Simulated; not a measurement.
Several starts with the same atoms were relaxed. C2H9NSi, drawn as CN(C)[SiH3]. Multiplicity 1 throughout.

Atoms are numbered as in this geometry, which each start damages in one way:

```xyz
13

C     -0.3318     1.3827     0.2996
N     -0.0891     0.2049    -0.5422
C     -1.1756    -0.7679    -0.3743
Si     1.4776    -0.5586    -0.0674
H     -1.2831     1.8736     0.0011
H     -0.3917     1.1102     1.3777
H      0.4790     2.1296     0.1561
H     -2.1420    -0.3155    -0.6849
H     -1.0040    -1.6503    -1.0284
H     -1.2617    -1.1072     0.6829
H      1.4209    -0.9779     1.3414
H      1.7307    -1.7325    -0.9163
H      2.5708     0.4088    -0.2454
```
Charge 0, spin multiplicity 1.

Method: PBE0/def2-TZVP, restricted.

```json
[
 {"": "A", "start": "positions of C1 and Si4 exchanged", "first stationary point": "minimum", "final structure": "same bonds", "point group": "Cs", "ΔE (kcal/mol)": "0.0"},
 {"": "B", "start": "all coordinates scaled by 0.85", "first stationary point": "minimum", "final structure": "same bonds", "point group": "Cs", "ΔE (kcal/mol)": "0.0"},
 {"": "C", "start": "all coordinates scaled by 1.40", "first stationary point": "minimum", "final structure": "same bonds", "point group": "Cs", "ΔE (kcal/mol)": "0.0"},
 {"": "D", "start": "bond C1-H6 stretched by 1.4 A", "first stationary point": "minimum", "final structure": "same bonds", "point group": "Cs", "ΔE (kcal/mol)": "0.0"},
 {"": "E", "start": "positions of N2 and C3 exchanged", "first stationary point": "minimum", "final structure": "lost C–N, N–Si, C–H, C–H …; formed C–C, N–H, N–H, N–H … (bonds: 1 C–C, 3 C–H, 1 C–N, 1 C–Si, 3 H–N, 3 H–Si)", "point group": "C1", "ΔE (kcal/mol)": "59.9"},
 {"": "F", "start": "every atom displaced at random, sigma 0.10 A", "first stationary point": "minimum", "final structure": "same bonds", "point group": "Cs", "ΔE (kcal/mol)": "0.0"},
 {"": "G", "start": "bond Si4-H11 stretched by 0.9 A", "first stationary point": "minimum", "final structure": "same bonds", "point group": "Cs", "ΔE (kcal/mol)": "0.0"}
]
```

ΔE is the electronic energy of the final structure above the lowest one found. Bonds are judged by distance (1.2 times the sum of covalent radii, 1.32 for bridging hydrogen, 1.5 where pieces are held stiffly; atoms across a flat four-ring of two O, N, S or halogen bridges, and doubly bridged s-block atoms, are not joined). An optimiser finds the nearest stationary point, so a lower structure may exist.
